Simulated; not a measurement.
Program: an electronic-structure code.

The input (input.yaml):

```yaml
crystal:
  periodic: [false, false, false]
  atoms:
    - { symbol: Ti, position_ang: [0.006708, 0.006449, 0.186852] }
    - { symbol: O, position_ang: [-0.096729, 0.187724, 2.019042] }
    - { symbol: H, position_ang: [-0.491973, -0.433261, 2.637072] }
    - { symbol: O, position_ang: [1.654123, -0.218541, -0.418574] }
    - { symbol: H, position_ang: [1.961505, -0.970927, -0.935362] }
    - { symbol: Cl, position_ang: [-1.295816, 1.296677, -1.067473] }
    - { symbol: O, position_ang: [-0.754913, -1.552682, -0.079964] }
    - { symbol: H, position_ang: [-1.545773, -1.835578, -0.54931] }
    - { symbol: F, position_ang: [0.909512, 2.072134, 1.034913] }
    - { symbol: H, position_ang: [0.623659, 1.623405, 1.826103] }
basis:
  gaussian: { orbitals: def2-SVP }
hamiltonian:
  xc: pbe0
  dispersion: d4
neb:
  order_check: false
  images: 5
  f_tol: 0.5
  max_iterations: 8
  final_atoms:
    - { symbol: H, position_ang: [0.03704562, 0.45742718, 2.46440065] }
    - { symbol: F, position_ang: [0.77439878, 1.3458111, 0.80906106] }
    - { symbol: H, position_ang: [-0.55608996, -0.99579558, 1.17191812] }
    - { symbol: O, position_ang: [-0.39910405, -1.04443506, 0.18577821] }
    - { symbol: Cl, position_ang: [-1.17343312, 1.39792478, -1.81677443] }
    - { symbol: H, position_ang: [2.13863359, -0.99158114, -1.71253387] }
    - { symbol: O, position_ang: [1.73319785, -0.14143439, -1.51294549] }
    - { symbol: H, position_ang: [-1.37232247, 0.10615796, 2.94595577] }
    - { symbol: O, position_ang: [-0.53214834, -0.2946203, 2.69436336] }
    - { symbol: Ti, position_ang: [0.32012509, 0.33594545, -0.57592437] }
  initial_path: idpp
```

Launched with:

```bash
$ dft run input.yaml --threads 4 --pin off --max-ram 5120MiB --backend cpu --events-out ev --progress --plain --runs-dir out
```

**Question.** What does the program answer?

**Answer.** The input was rejected before any iteration.

```
Error: 6 input errors — fix all and re-run
  1. invalid value for `neb.final_atoms`: atom 0 is H but atom 0 of crystal.atoms is Ti — the final endpoint must list the same atoms in the same order
  2. invalid value for `neb.final_atoms`: atom 1 is F but atom 1 of crystal.atoms is O — the final endpoint must list the same atoms in the same order
  3. invalid value for `neb.final_atoms`: atom 4 is Cl but atom 4 of crystal.atoms is H — the final endpoint must list the same atoms in the same order
  4. invalid value for `neb.final_atoms`: atom 5 is H but atom 5 of crystal.atoms is Cl — the final endpoint must list the same atoms in the same order
  5. invalid value for `neb.final_atoms`: atom 8 is O but atom 8 of crystal.atoms is F — the final endpoint must list the same atoms in the same order
  6. invalid value for `neb.final_atoms`: atom 9 is Ti but atom 9 of crystal.atoms is H — the final endpoint must list the same atoms in the same order
```

Time and hardware: the PBE0-D4/def2-SVP path search behind this (10 atoms in its input) lasted 0.02 s of wall time on 4 threads of Arm Neoverse V2. The host was shared, and the program was a development build.
